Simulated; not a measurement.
A set of 12 reactions (atomization), with CCSD(T)/CBS values in kJ/mol:

| reaction | ΔE |
| --- | --- |
| `FC([SiH3])[SiH2][SiH3]` → C• + F• + 9 H• + 3 Si• | 4381.7 |
| `[OH][Sn][Cl]` → Cl• + H• + O• + Sn• | 1256.2 |
| `[B]Cl` → B• + Cl• | 512.5 |
| `O[SiH]1NCS1` → C• + 5 H• + N• + O• + S• + Si• | 3742.3 |
| `[CH3][SnH2][O]C=N` → 2 C• + 7 H• + N• + O• + Sn• | 4241.9 |
| `OC(F)(F)[SiH3]` → C• + 2 F• + 4 H• + O• + Si• | 3160.7 |
| `[NH2][Al]([NH2])[Br]` → Al• + Br• + 4 H• + 2 N• | 2718.8 |
| `O[SiH2]C[TeH]` → C• + 6 H• + O• + Si• + Te• | 3333.5 |
| `CC(C)CCS` → 5 C• + 12 H• + S• | 6922.8 |
| `BC([SiH3])=S` → B• + C• + 5 H• + S• + Si• | 2986.8 |
| `BC[SiH2]F` → B• + C• + F• + 6 H• + Si• | 3603.0 |
| `C=S` → C• + 2 H• + S• | 1358.9 |

Calculated with an electronic-structure code (gas phase, PBE0-D4/def2-TZVP geometries, no zero-point term in ΔE). CBS: MP2 limit from def2 TZ/QZ plus the TZ coupled-cluster correction, frozen cores. Small cases extrapolate CCSD(T) itself. Functionals use def2-TZVPP. B3LYP here is the variant with VWN-RPA as its local correlation; programs differ in this. Open shells (•) are unrestricted, without spin–orbit coupling. Spin–orbit coupling would lower the free atoms: a little for Al, B, C, Cl, F, O, S, Si; clearly for Br; strongly for Sn, Te. def2 core potentials past Kr. For Br, Sn, Te outer-core shells are correlated without core-valence functions, so the limit isn't a true one: a few kJ/mol of doubt a bond, and 10 to 20 or more in all where bonds break to atoms. Scalar relativity is left out up to krypton. One conformer a species, not always the lowest. Close contacts that the SMILES don't draw, and that count in the energies: S···B 2.10 Å in `BC([SiH3])=S`.

**Question.** Give the mean, mean absolute and largest difference (level minus CCSD(T)/CBS, kJ/mol) for: PBE-D4, B3LYP-D4, ωB97M-V, B2PLYP, PBE, r2SCAN, PBE0, HF/def2-TZVPP, MP2/def2-TZVPP, CCSD/def2-TZVPP, HF/def2-QZVPP, MP2/def2-QZVPP, SCS-MP2/def2-QZVPP, CCSD/CBS(def2). (Estimate.)

**Answer.** The calculation gave: 
```tsv
level	mean	mean absolute	largest
PBE-D4	42.3	45.2	116.2
B3LYP-D4	-11.2	14.1	-35.7
ωB97M-V	3.6	14.8	-30.3
B2PLYP	-46.2	46.2	-76.5
PBE	23.0	36.0	76.6
r2SCAN	-6.7	14.9	-37.8
PBE0	-30.6	32.8	-75.1
HF/def2-TZVPP	-893.3	893.3	-1716.0
MP2/def2-TZVPP	-48.9	49.8	-122.7
CCSD/def2-TZVPP	-139.9	139.9	-231.4
HF/def2-QZVPP	-887.7	887.7	-1711.3
MP2/def2-QZVPP	5.2	18.5	-56.1
SCS-MP2/def2-QZVPP	2.9	9.3	23.6
CCSD/CBS(def2)	-49.7	49.7	-83.5
```

The largest T1 diagnostic in the set is 0.020, for `BC([SiH3])=S` (customary mark 0.02).

CCSD(T)/CBS is a level of theory with its own doubt, and the functionals carry their triple-zeta basis error, so these figures describe this set and don't rank the functionals.

Wall times of runs on species here (2 to 18 atoms): PBE-D4/def2-TZVPP single point (12 runs), 0.7 to 5.5 s each on 2 to 4 threads, plus one NVIDIA H100 GPU for 2 of the runs; B3LYP-D4/def2-TZVPP single point (12 runs), 0.55 to 10 s each on 2 to 4 threads, plus one NVIDIA H100 GPU for 2 of the runs; CCSD(T)/def2-QZVPP single point (3 runs), 3 to 78 s each on 2 to 4 threads; CCSD(T)/def2-TZVPP single point (12 runs), 0.76 s to 9.4 min each on 2 to 4 threads, plus one NVIDIA H100 GPU for 2 of the runs. They ran on various AMD EPYC and Arm Neoverse processors. The hosts and some GPUs were shared, so the times are rough. The program was a development build.
